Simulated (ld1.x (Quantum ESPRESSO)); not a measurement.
Building the PAW potential for dysprosium (Dy) (PBEsol, scalar-relativistic).

dysprosium (Dy), PAW, made with ld1.x (Quantum ESPRESSO) 7.5 (PBEsol, scalar-relativistic). Core [Kr] 4d10, reference 4f10 5s2 5p6 5d1 6s1 6p0. Waves: 5s (bound): rcut 2.25, rcutus 2.50 bohr; 6s (bound): rcut 2.25, rcutus 2.50 bohr; 5p (bound): rcut 2.80, rcutus 2.95 bohr; 6p (bound, empty): rcut 2.80, rcutus 2.95 bohr; 5d (bound): rcut 2.75, rcutus 3.00 bohr; 5d channel at 1.65 Ry: rcut 2.75, rcutus 3.00 bohr; 4f (bound): rcut 0.70, rcutus 0.75 bohr; 4f channel at 1.45 Ry: rcut 0.70, rcutus 0.75 bohr. Local part: all-electron potential smoothed inside 2.85 bohr (lloc = -1). Core correction: Bessel-smoothed model core inside 0.55 bohr. Augmentation charge: BESSEL, radius 0.60 bohr.

All-electron outer shells of the reference configuration (PBEsol, scalar-relativistic, ld1.x):

```json
{"shell": "4p", "level (eV)": "-290.61", "outermost node (bohr)": "0.28", "outermost maximum (bohr)": "0.51"}
{"shell": "4d", "level (eV)": "-152.20", "outermost node (bohr)": "0.26", "outermost maximum (bohr)": "0.53"}
{"shell": "5s", "level (eV)": "-48.16", "outermost node (bohr)": "0.63", "outermost maximum (bohr)": "1.16"}
{"shell": "5p", "level (eV)": "-24.65", "outermost node (bohr)": "0.67", "outermost maximum (bohr)": "1.33"}
{"shell": "6s", "level (eV)": "-3.56", "outermost node (bohr)": "1.58", "outermost maximum (bohr)": "3.53"}
{"shell": "4f", "level (eV)": "-2.44", "outermost node (bohr)": "–", "outermost maximum (bohr)": "0.54"}
{"shell": "6p", "level (eV)": "-1.12", "outermost node (bohr)": "1.94", "outermost maximum (bohr)": "5.00"}
{"shell": "5d", "level (eV)": "-0.89", "outermost node (bohr)": "0.76", "outermost maximum (bohr)": "2.19"}
```

Calculated quality:

* Cutoffs needed: over 300 Ry and over 300 Ry (the cutoffs (Ry, on a coarse ladder) from which the occupation-weighted sum of valence levels, in a spherical-Bessel basis at the reference potential, stays within 10 and 1 mRy of its value at 400 Ry)
* Ghost test: no extra level below or beside the all-electron valence levels (s, p, d, f tested) (spherical-Bessel basis up to 400 Ry, 20 bohr box)
* Configuration tests: test run stopped at test 1 of 7 (negative rho)
* Lowest eigenvalue of the overlap operator: 0.06 (s channel)

Generation and tests took about 2.2 s on one core of a shared server CPU.
